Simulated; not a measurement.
AlO, doublet, at a GFN2-xTB geometry (such geometries of metal compounds can be far from the true shape); CAM-B3LYP/6-31G*.

This input is right and runs as meant.

The input:
Input:
```yaml
crystal:
  periodic: [false, false, false]
  atoms:
    - {symbol: Al, position_ang: [-0.00000000, -0.00000000, -0.59815116]}
    - {symbol: O, position_ang: [0.00000000, 0.00000000, 0.97199563]}
basis:
  gaussian:
    orbitals: 6-31G*
hamiltonian:
  xc: cam_b3lyp
magnetization: {spin_polarized: true, initial_magnetization: 1}
```

It converges to -317.56305 Eh.

Edit:
```diff
 magnetization: {spin_polarized: true, initial_magnetization: 1}
+accuracy: tight
```

### Question
Predict the outcome of the edited job.

### Answer
accuracy has a value that isn't offered. The program stops before any SCF cycle: `Error: YAML parse error: error: line 12 column 1: unknown variant 'tight', expected one of low, medium, high`.

Edit:
```diff
 crystal:
-  periodic: [false, false, false]
   atoms:
```

### Question
What happens when this is run?

### Answer
periodic was left out. The program stops before any SCF cycle: `Error: YAML parse error: error: line 2 column 3: crystal: missing field 'lattice' (a structure is typed as 'lattice' and 'atoms', a molecule's as 'atoms' in Å alone, or read from a run's directory, 'checkpoint')`.

Edit:
```diff
 crystal:
-  periodic: [false, false, false]
+  periodic: [true, true, true]
   atoms:
```

### Question
What happens when this is run?

### Answer
periodic was left true beside a Gaussian basis. The program stops before any SCF cycle: `Error: YAML parse error: error: line 2 column 3: crystal: missing field 'lattice' (a structure is typed as 'lattice' and 'atoms', a molecule's as 'atoms' in Å alone, or read from a run's directory, 'checkpoint')`.

Edit:
Input:
```diff
   gaussian:
-    orbitals: 6-31G*
+  orbitals: 6-31G*
 hamiltonian:
```

### Question
What does the program do after this edit?

### Answer
The block under gaussian lost its indent. The program stops before any SCF cycle: `Error: YAML parse error: error: line 7 column 11: 'gaussian:' is empty; name the basis at 'orbitals', or remove the key`.
